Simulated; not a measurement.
A series at Si: from `CO[Si](Cl)(Cl)Cl`, ligands are replaced one by one, each step taking up H₂ and setting free HCl; n counts the steps. PBE0-D4/def2-TZVP geometries. Each molecule was computed in one conformer, which needn't be the lowest.

```tsv
n	molecule	HOMO energy, ωB97M-V/def2-TZVPP (eV)
0	`CO[Si](Cl)(Cl)Cl`	-11.41
1	`CO[SiH](Cl)Cl`	?
2	`CO[SiH2]Cl`	-10.98
3	`CO[SiH3]`	-10.56
```

By hand: fit a straight line y = ȳ + b (n − n̄) to the 3 given rows and predict n = 1.

n̄ = 1.667, ȳ = -10.983; Σ(n − n̄)(y − ȳ) = 1.277, Σ(n − n̄)² = 4.667, so b = 0.274 eV a step. Prediction: -10.983 + (0.274) × (-0.667) = -11.17 eV.

By hand: compare with the computed value, -11.22 eV, and give the steps along the whole series.

The line misses by -0.05 eV (computed minus predicted). Steps: 0.19, 0.24, 0.42 eV.

The steps grow at each stage, from 0.19 to 0.42 eV, so the series is curved. The highest orbital can change its character along such a series. The miss is 5.9 % of the series' range.

Wall-clock times of runs on species here (9 atoms): PBE0-D4/def2-TZVPP single point (4 runs), 2.6 to 5.5 s each; PBE0-D4/def2-TZVP vibrational analysis (4 runs), 80 s to 3.6 min each. They ran on 2 to 4 threads of Arm Neoverse V1 (where recorded). Some hosts were shared, so the times are rough. The program was a development build.
